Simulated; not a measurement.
# Nudged elastic band run: C2H8N2Si

The input (input.yaml):

```yaml
crystal:
  periodic: [false, false, false]
  atoms:
    - { symbol: C, position_ang: [-1.154209, 1.314813, 0.143701] }
    - { symbol: Si, position_ang: [0.22324, 0.059289, 0.051538] }
    - { symbol: "N", position_ang: [1.623402, 0.700877, 0.807366] }
    - { symbol: C, position_ang: [-0.210427, -1.72499, -0.197013] }
    - { symbol: "N", position_ang: [0.497267, -0.972892, -1.272482] }
    - { symbol: H, position_ang: [-1.438414, 1.515686, 1.189142] }
    - { symbol: H, position_ang: [-0.854101, 2.270926, -0.312607] }
    - { symbol: H, position_ang: [-2.045642, 0.941601, -0.380953] }
    - { symbol: H, position_ang: [2.491873, 0.178969, 0.799369] }
    - { symbol: H, position_ang: [1.557377, 1.323305, 1.603317] }
    - { symbol: H, position_ang: [-1.267896, -1.985207, -0.381136] }
    - { symbol: H, position_ang: [0.343538, -2.583743, 0.214725] }
    - { symbol: H, position_ang: [0.254291, -1.073434, -2.250266] }
basis:
  gaussian: { orbitals: def2-SVP }
hamiltonian:
  xc: pbe0
neb:
  order_check: false
  images: 5
  f_tol: 0.05
  max_iterations: 60
  initial_path: linear
  final_atoms:
    - { symbol: C, position_ang: [-1.01803419, 1.37239009, 0.00727313] }
    - { symbol: Si, position_ang: [0.06281151, -0.1099375, 0.42092369] }
    - { symbol: "N", position_ang: [1.43829741, 0.53261876, 1.20496759] }
    - { symbol: C, position_ang: [-0.14795641, -1.79372205, 0.16519905] }
    - { symbol: "N", position_ang: [0.10103549, -1.19836319, -1.19173838] }
    - { symbol: H, position_ang: [-1.45329172, 1.7956826, 0.92677012] }
    - { symbol: H, position_ang: [-0.45311109, 2.17631551, -0.49288489] }
    - { symbol: H, position_ang: [-1.84985617, 1.07374761, -0.64748709] }
    - { symbol: H, position_ang: [2.14875924, -0.07997424, 1.58581136] }
    - { symbol: H, position_ang: [1.6525119, 1.51757832, 1.29731912] }
    - { symbol: H, position_ang: [-0.75677533, -2.68746013, 0.28656773] }
    - { symbol: H, position_ang: [0.95645643, -1.49122457, -1.66883966] }
    - { symbol: H, position_ang: [-0.66054807, -1.1424512, -1.87918079] }
```

Command:

```bash
$ dft run input.yaml --threads 2 --pin off --max-ram 3072MiB --backend cpu --events-out ev --progress --plain --runs-dir out
```

Output, in part (warnings, iteration lines, the closing report on the highest movable image, with atoms numbered from 0):

```
NEB end point (image 0): max|allowed force component| = 1.573e-2 eV/Å (the criterion of neb.relax_end_points is 1.000e-2)
NEB end point (image 6): max|allowed force component| = 1.150e-2 eV/Å (the criterion of neb.relax_end_points is 1.000e-2)
NEB iter   1: max|band force component| = 7.523e0 eV/Å  barrier→ = 4.0948 eV  barrier← = 2.4807 eV  Δτ_max = 0.1738 Å  (179 SCF iters)
NEB iter   2: max|band force component| = 2.751e0 eV/Å  barrier→ = 3.0046 eV  barrier← = 1.3905 eV  Δτ_max = 0.1909 Å  (144 SCF iters)
NEB iter   3: max|band force component| = 1.534e0 eV/Å  barrier→ = 2.4887 eV  barrier← = 0.8746 eV  Δτ_max = 0.1153 Å  (144 SCF iters)
NEB iter   4: max|band force component| = 5.869e-1 eV/Å  barrier→ = 2.3689 eV  barrier← = 0.7548 eV  Δτ_max = 0.0752 Å  (145 SCF iters)
NEB iter   5: max|band force component| = 1.108e0 eV/Å  barrier→ = 2.3224 eV  barrier← = 0.7083 eV  CI = image 4  Δτ_max = 0.1920 Å  (133 SCF iters)
NEB iter   6: max|band force component| = 1.854e0 eV/Å  barrier→ = 2.7410 eV  barrier← = 1.1269 eV  CI = image 4  Δτ_max = 0.1008 Å  (137 SCF iters)
NEB iter   7: max|band force component| = 1.267e0 eV/Å  barrier→ = 2.7653 eV  barrier← = 1.1512 eV  CI = image 4  Δτ_max = 0.1835 Å  (135 SCF iters)
NEB iter   8: max|band force component| = 5.870e-1 eV/Å  barrier→ = 2.6606 eV  barrier← = 1.0465 eV  CI = image 4  Δτ_max = 0.1240 Å  (137 SCF iters)
NEB iter   9: max|band force component| = 4.533e-1 eV/Å  barrier→ = 2.6761 eV  barrier← = 1.0620 eV  CI = image 4  Δτ_max = 0.1266 Å  (134 SCF iters)
NEB iter  10: max|band force component| = 5.942e-1 eV/Å  barrier→ = 2.7013 eV  barrier← = 1.0872 eV  CI = image 4  Δτ_max = 0.0643 Å  (132 SCF iters)
NEB iter  11: max|band force component| = 1.553e-1 eV/Å  barrier→ = 2.6793 eV  barrier← = 1.0652 eV  CI = image 4  Δτ_max = 0.0573 Å  (129 SCF iters)
NEB iter  12: max|band force component| = 7.671e-2 eV/Å  barrier→ = 2.6738 eV  barrier← = 1.0597 eV  CI = image 4  Δτ_max = 0.0436 Å  (129 SCF iters)
NEB iter  13: max|band force component| = 5.282e-2 eV/Å  barrier→ = 2.6730 eV  barrier← = 1.0589 eV  CI = image 4  Δτ_max = 0.0133 Å  (131 SCF iters)
NEB iter  14: max|band force component| = 1.738e-2 eV/Å  barrier→ = 2.6727 eV  barrier← = 1.0586 eV  CI = image 4  Δτ_max = 0.0000 Å  (251 SCF iters)
Total energy: -13043.91570449 eV, -479.3550606564 hartree
Atom 0 at    -1.007778     1.341230    -0.098785 Å, force    -0.001398     0.000098    -0.006396 eV/Å
Atom 1 at     0.142793    -0.079147     0.273613 Å, force     0.004203     0.006837     0.008655 eV/Å
Atom 2 at     1.379648     0.426086     1.335800 Å, force     0.001842     0.010870    -0.005593 eV/Å
Atom 3 at    -0.296343    -1.826150     0.184224 Å, force    -0.002434    -0.005072    -0.010616 eV/Å
Atom 4 at     0.546126    -0.961530    -1.242991 Å, force     0.008325     0.001048    -0.005332 eV/Å
Atom 5 at    -1.526615     1.676588     0.812032 Å, force     0.001874    -0.003957     0.001927 eV/Å
Atom 6 at    -0.459237     2.206089    -0.505548 Å, force    -0.001409    -0.002928    -0.002141 eV/Å
Atom 7 at    -1.768069     1.043934    -0.835969 Å, force    -0.006337     0.001437    -0.000378 eV/Å
Atom 8 at     2.021415    -0.252945     1.727077 Å, force    -0.003490    -0.007599     0.000392 eV/Å
Atom 9 at     1.766012     1.361778     1.323077 Å, force     0.002884    -0.002988     0.003855 eV/Å
Atom 10 at    -1.323867    -2.041746    -0.155880 Å, force     0.000283    -0.000589     0.006885 eV/Å
Atom 11 at     0.644334    -2.038801    -0.768781 Å, force    -0.005829     0.000770     0.004239 eV/Å
Atom 12 at    -0.098121    -0.890186    -2.033168 Å, force     0.001487     0.002071     0.004501 eV/Å
Dipole moment:    -0.065942     0.544927    -0.142912 e Å
```

It converged. Neighbouring images differ by up to 1.6 eV, so the band resolves the path poorly. Another band between the same ends (5 images) ends at a top of the same energy, where a vibrational analysis finds 1 clearly imaginary mode. The orbitals stay closed-shell, which can raise the energy where a bond breaks towards radicals; this wasn't checked here.

Final band (atoms are numbered from 1 in the order of the input):

```csv
image,path coordinate (Å),energy (kcal/mol),C4–H12 (Å),N5–H12 (Å)
0,0.00,0.0,1.10,2.20
1,0.66,0.3,1.10,2.20
2,1.32,1.5,1.10,2.17
3,1.98,24.1,1.08,1.79
4,2.64,61.6,1.36,1.18
5,3.55,40.4,2.10,1.01
6,4.45,37.2,2.16,1.02
```

The run took 2 min on 2 threads of Intel(R) Xeon(R) 6975P-C (Granite Rapids), on a shared host, peak memory 0.28 GiB.
